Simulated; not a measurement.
Values are calculated unless marked as measured or tabulated.
The table gives one normalised radial function P(r) = r R(r) (large component) of Pa in [Rn] 5f2 6d1 7s2 (r in bohr). Level of theory: Dirac Kohn-Sham, PBE, spin-unpolarised, spherical densities, finite nucleus; open shells fill j = l - 1/2 first; Fermi nuclear charge, rms radius 5.6995 fm (a radial shooting solver on a logarithmic mesh with Libxc functionals).

| r | P |
|---|---|
| 0.003227 | 0.0092 |
| 0.004444 | 0.0159 |
| 0.00612 | 0.0268 |
| 0.008428 | 0.0439 |
| 0.01161 | 0.0688 |
| 0.01598 | 0.1011 |
| 0.02201 | 0.1347 |
| 0.03031 | 0.1538 |
| 0.04174 | 0.1308 |
| 0.05749 | 0.0395 |
| 0.07917 | -0.1062 |
| 0.1099 | -0.2104 |
| 0.1513 | -0.1232 |
| 0.2084 | 0.1452 |
| 0.287 | 0.2982 |
| 0.3953 | 0.0460 |
| 0.5443 | -0.3735 |
| 0.7496 | -0.3599 |
| 1.032 | 0.2081 |
| 1.422 | 0.7559 |
| 1.958 | 0.8079 |
| 2.718 | 0.4800 |
| 3.743 | 0.1759 |
| 5.154 | 0.0373 |
| 7.098 | 0.0039 |
| 9.775 | 0.0002 |
| 13.46 | 0.0000 |

Which n and l does it have? It may be an empty orbital.

Answer. n = 6, l = 1: the number of nodes gives n - l - 1 = 4, the rise at small r points to l (this Dirac orbital starts outside the nucleus as r^gamma with gamma = sqrt((l + 1)^2 - (Z/c)^2) = 1.89; the j = 3/2 orbital of l + 1 starts with the same power, but with a smaller coefficient, and then steepens), and the extent must fit the shell. The curve is that of 6p3/2; the two j differ most near the nucleus, where j = l - 1/2 has the larger amplitude, and in heavy atoms j = l - 1/2 is also the more compact. 6p3/2: eigenvalue -20.154 eV, 4 radial nodes at r = 0.0631, 0.177, 0.409, 0.935 bohr, <r> = 1.94 bohr, 90 % of the charge inside 2.81 bohr.

Run time: the calculation behind this took 0.19 s (wall time) on one thread of Arm Neoverse V2. The host was shared, so the time is rough.
